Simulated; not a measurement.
Results of a calculation; reference values are marked as such.
Species: Fr I. Configuration: [Rn] 7s1.

Level of theory: non-relativistic Kohn-Sham, PBE, spin-unpolarised, spherical densities, point nucleus; relativity is left out, which matters for an element this heavy (a radial shooting solver on a logarithmic mesh with Libxc functionals).

Energy parts (eV):
total: -611703.23
kinetic: 611571.21
electron-nucleus: -1452921.93
Hartree: 240483.07
exchange-correlation: -10835.58

Orbitals (lengths in bohr, moments of r in powers of bohr; <r^-3> diverges for s and p1/2; r(max) is where P^2 peaks):
orbital,occ.,eigenvalue (eV),r(max),<r^-3>
1s,2,-89398.83,0.01154,-
2s,2,-15292.95,0.06256,-
2p,6,-14763.16,0.04845,23610
3s,2,-3755.731,0.1698,-
3p,6,-3500.106,0.1593,5271
3d,10,-3022.793,0.1245,952.2
4s,2,-895.5126,0.3734,-
4p,6,-780.3267,0.3708,1315
4d,10,-566.5362,0.3597,215.2
4f,14,-273.1932,0.3105,52.63
5s,2,-177.3052,0.7880,-
5p,6,-135.4056,0.8190,282.3
5d,10,-64.2005,0.9035,35.98
6s,2,-22.7507,1.779,-
6p,6,-12.5927,2.003,36.53
7s,1,-1.9479,5.271,-

The highest occupied level is 7s at -1.948 eV. The electron density at the nucleus is 4.743e+05 e/bohr^3. Summed over all electrons, <r^2> = 113.1 bohr^2, which gives a Langevin (diamagnetic) susceptibility term of -89.6 x 10^-6 cm^3/mol. Virial ratio -V/T = 2.00022.

Timing: the run behind this took 0.17 s (wall time) on one thread (processor not recorded).
